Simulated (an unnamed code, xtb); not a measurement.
PBE against PBE0 for Si(OH)4 (SMILES O[Si](O)(O)O), multiplicity 1. Each level is taken at its own relaxed geometries (xtb for GFN2-xTB; the unnamed code for the rest; where no basis is named, def2-TZVP; DFT functionals carry a dispersion term only where D3 is named).

The structure compared is the lowest at PBE0 among those that both levels reach and that pass the checks made (modes over 15 cm⁻¹, clear bonding, no singlet with degenerate open orbitals and, where defined, T1 under 0.022 for singlets or 0.03 for open shells and <S²> within 0.1 of the pure value). Its geometry at PBE:

```xyz
9

O      0.6920     1.1881    -0.9109
Si     0.0000     0.0001     0.0001
O     -1.0760     0.7536     0.9975
O     -0.6315    -1.0880    -1.0665
O      1.0155    -0.8534     0.9803
H      0.8536     2.0242    -0.4471
H     -1.3515     0.2399     1.7725
H     -1.0173    -0.7041    -1.8690
H      1.5151    -1.5601     0.5429
```
Charge 0, spin multiplicity 1.

```tsv
quantity	GFN2-xTB	PBE	PBE0
OO[SiH](O)O (C1) above O[Si](O)(O)O (S4) (kcal/mol)	-	103.1	(withheld)
mean O–H bond (Å)	0.952	0.970	(withheld)
mean O–Si bond (Å)	1.625	1.649	(withheld)
highest mode (cm⁻¹)	3703	3767	(withheld)
harmonic zero-point energy (kcal/mol)	34.80	35.19	(withheld)
```

Q: Estimate the withheld PBE0 values from the levels shown.

A: 
- OO[SiH](O)O (C1) above O[Si](O)(O)O (S4) (kcal/mol), PBE0: 110.2
- mean O–H bond (Å), PBE0: 0.958
- mean O–Si bond (Å), PBE0: 1.631
- highest mode (cm⁻¹), PBE0: 3932
- harmonic zero-point energy (kcal/mol), PBE0: 36.53

PBE − PBE0: OO[SiH](O)O (C1) above O[Si](O)(O)O (S4) (kcal/mol) -7.1; mean O–H bond (Å) +0.012; mean O–Si bond (Å) +0.018; highest mode (cm⁻¹) -165; harmonic zero-point energy (kcal/mol) -1.34.

A dash: that level gave no like point that passes the checks.

From some starts the two end differently, for example:
- every atom displaced at random, sigma 0.30 A: PBE gives same bonds (S4 minimum); PBE0 gives OO[SiH](O)O (C1 minimum, +110.2 kcal/mol above the structure compared). PBE0 reaches the first structure from another start.
- positions of O1 and Si2 exchanged: PBE gives OO[SiH](O)O (C1 minimum); PBE0 gives unit of H2O3 + H2OSi held by a long O···Si bond of 2.39 Å (C1 minimum, +263.0 kcal/mol above the structure compared). PBE0 reaches the first structure from another start.

Energy differences are electronic, without zero-point terms. The ab initio and DFT runs are restricted. Only some starts were tried; other isomers or loose complexes may lie lower. Modes are matched by rank, not by symmetry. 

PBE0 is itself an approximate functional, so these are differences between two approximations. Differences are taken before rounding.
Bonds are judged by distance (1.2 times the sum of covalent radii, 1.32 for bridging hydrogen, 1.5 where pieces are held stiffly; atoms across a flat four-ring of two O, N, S or halogen bridges, and doubly bridged s-block atoms, are not joined).
